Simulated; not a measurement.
Neutral uranium, 92 electrons, occupied as [Rn] 5f3 6d1 7s2.

Calculated with a radial shooting solver on a logarithmic mesh with Libxc functionals: Dirac Kohn-Sham, PBE, spin-unpolarised, spherical densities, finite nucleus; open shells fill j = l - 1/2 first; Fermi nuclear charge, rms radius 5.8571 fm.

Energy parts (hartree):
| part | energy |
|---|---|
| total | -28064.9192 |
| kinetic | 34316.0844 |
| electron-nucleus | -72376.2832 |
| Hartree | 10473.6825 |
| exchange-correlation | -478.4029 |

Orbitals (lengths in bohr, moments of r in powers of bohr; <r^-3> diverges for s and p1/2; r(max) is where P^2 peaks):
| orbital | occ. | eigenvalue (hartree) | <r^-3> | r(max) | small-component weight |
|---|---|---|---|---|---|
| 1s1/2 | 2 | -4249.873 | - | 0.008131 | 1.27e-01 |
| 2s1/2 | 2 | -793.7645 | - | 0.04858 | 3.00e-02 |
| 2p1/2 | 2 | -766.2335 | - | 0.03464 | 3.02e-02 |
| 2p3/2 | 4 | -625.6058 | 35330 | 0.04357 | 2.55e-02 |
| 3s1/2 | 2 | -200.3556 | - | 0.1371 | 1.03e-02 |
| 3p1/2 | 2 | -187.6494 | - | 0.1268 | 1.03e-02 |
| 3p3/2 | 4 | -155.2506 | 8763 | 0.1446 | 8.89e-03 |
| 3d3/2 | 4 | -134.8164 | 1559 | 0.1112 | 8.79e-03 |
| 3d5/2 | 6 | -128.2405 | 1200 | 0.1159 | 8.44e-03 |
| 4s1/2 | 2 | -51.02691 | - | 0.3051 | 3.73e-03 |
| 4p1/2 | 2 | -45.26530 | - | 0.3009 | 3.64e-03 |
| 4p3/2 | 4 | -36.81973 | 2310 | 0.3354 | 3.11e-03 |
| 4d3/2 | 4 | -27.56009 | 385.4 | 0.3232 | 2.90e-03 |
| 4d5/2 | 6 | -26.00613 | 288.7 | 0.3331 | 2.77e-03 |
| 4f5/2 | 6 | -13.84059 | 71.15 | 0.2835 | 2.43e-03 |
| 4f7/2 | 8 | -13.43583 | 66.59 | 0.2878 | 2.38e-03 |
| 5s1/2 | 2 | -11.31030 | - | 0.6347 | 1.20e-03 |
| 5p1/2 | 2 | -9.06978 | - | 0.6529 | 1.10e-03 |
| 5p3/2 | 4 | -7.07506 | 543.5 | 0.7247 | 9.23e-04 |
| 5d3/2 | 4 | -3.77916 | 74.70 | 0.7840 | 7.31e-04 |
| 5d5/2 | 6 | -3.48337 | 55.16 | 0.8077 | 6.91e-04 |
| 6s1/2 | 2 | -1.73441 | - | 1.354 | 2.90e-04 |
| 6p1/2 | 2 | -1.08879 | - | 1.478 | 2.30e-04 |
| 6p3/2 | 4 | -0.76497 | 84.18 | 1.673 | 1.76e-04 |
| 7s1/2 | 2 | -0.15308 | - | 3.506 | 3.54e-05 |
| 5f5/2 | 3 | -0.12420 | 5.649 | 1.055 | 2.91e-04 |
| 5f7/2 | 0 | -0.09408 | 5.086 | 1.076 | 2.75e-04 |
| 6d3/2 | 1 | -0.09277 | 4.697 | 2.353 | 6.22e-05 |
| 6d5/2 | 0 | -0.07515 | 3.153 | 2.488 | 5.38e-05 |

The highest occupied level is 6d3/2 at -2.524 eV. The configuration is held as typed, so some empty levels lie below it. For comparison, the ionisation energy in NIST's Atomic Spectra Database is 6.194 eV (measured). In exact Kohn-Sham theory the highest level is minus the ionisation energy, but local and semilocal functionals leave it too shallow, through self-interaction and a potential that decays too fast; potentials with the right tail come closer. The electron density at the nucleus is 6.135e+06 e/bohr^3. Summed over all electrons, <r^2> = 104.6 bohr^2, which gives a Langevin (diamagnetic) susceptibility term of -82.8 x 10^-6 cm^3/mol. The density falls to 0.001 e/bohr^3 at r = 5.37 bohr.

Beside tabulated values, note that spin-unpolarised runs miss the spin-polarisation part of the exchange energy of open shells.

Time and hardware: the calculation behind this took 0.24 s of wall time on one thread (processor not recorded).
